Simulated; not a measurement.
Lr6+, 97 electrons, occupied as [Hg] 5f11.25 6p5.75 (fractional occupations, a model configuration). All-electron calculation, non-relativistic Kohn-Sham, PBE, spin-unpolarised, spherical densities, point nucleus; relativity is left out, which matters for an element this heavy. Program: a radial shooting solver on a logarithmic mesh with Libxc functionals.

Local quantities along the radius. ELF = 1/(1 + alpha^2) is the electron localisation function; alpha = (tau - tau_W)/tau_unif compares the Pauli kinetic energy density with that of the uniform gas.

r (bohr)    ELF    alpha
0.001013  0.999  0.02730
0.00117   0.999  0.02851
0.001351  0.999  0.02998
0.00156   0.999  0.03178
0.001802  0.999  0.03399
0.002081  0.999  0.03673
0.002403  0.998  0.04018
0.002797  0.998  0.04486
0.00323   0.997  0.05062
0.003731  0.997  0.05821
0.004309  0.995  0.06840
0.004976  0.993  0.08236
0.005747  0.990   0.1019
0.006637  0.983   0.1302
0.007665  0.971   0.1718
0.008923  0.946   0.2391
0.01031   0.897   0.3380
0.0119    0.807   0.4890
0.01374   0.665   0.7094
0.01587   0.503   0.9940
0.01833   0.382    1.272
0.02117   0.337    1.404
0.02445   0.371    1.302
0.02846   0.479    1.042
0.03287   0.602   0.8135
0.03796   0.684   0.6798
0.04384   0.700   0.6549
0.05063   0.643   0.7453
0.05848   0.525   0.9518
0.06753   0.415    1.187
0.07799   0.397    1.231
0.0908    0.493    1.014
0.1049    0.614   0.7925
0.1211    0.662   0.7151
0.1399    0.589   0.8358
0.1615    0.426    1.160
0.1865    0.352    1.358
0.2154    0.461    1.081
0.2488    0.640   0.7495
0.2896    0.718   0.6274
0.3345    0.635   0.7586
0.3863    0.381    1.276
0.4461    0.245    1.758
0.5152    0.414    1.190
0.595     0.654   0.7279
0.6872    0.694   0.6641
0.7936    0.593   0.8284
0.9239    0.431    1.148
1.067     0.369    1.309
1.232     0.440    1.128
1.423     0.567   0.8738
1.644     0.633   0.7610
1.898     0.593   0.8292
2.192     0.431    1.149
2.532     0.199    2.006
2.947     0.044    4.653
3.404     0.006    13.36
3.931     0.000    50.39
4.54      0.000    257.0

On this mesh the ELF has minima near r = 0.021, 0.078, 0.19, 0.45, 1.1 bohr, which separate the shells, and maxima near 0.044 (0.70), 0.12 (0.66), 0.29 (0.72), 0.69 (0.69), 1.6 (0.63).

Self-consistent cycle (total energy in hartree, residual of the potential): 1: -33513.95496, 2e+01; 2: -33544.25149, 1e+01; 3: -33553.19231, 1e+00; 4: -33553.21442, 1e+00; 5: -33553.33963, 7e-02; 6: -33553.34084, 2e-02; 7: -33553.34089, 3e-04; 8: -33553.34089, 5e-04; 9: -33553.34089, 3e-05; 10: -33553.34089, 2e-05; 11: -33553.34089, 5e-06; 12: -33553.34089, 1e-06; 13: -33553.34089, 1e-08.

Timing: the calculation behind this took 0.13 s of wall time on one thread of Intel Xeon Platinum 8375C. The host was shared with other jobs.
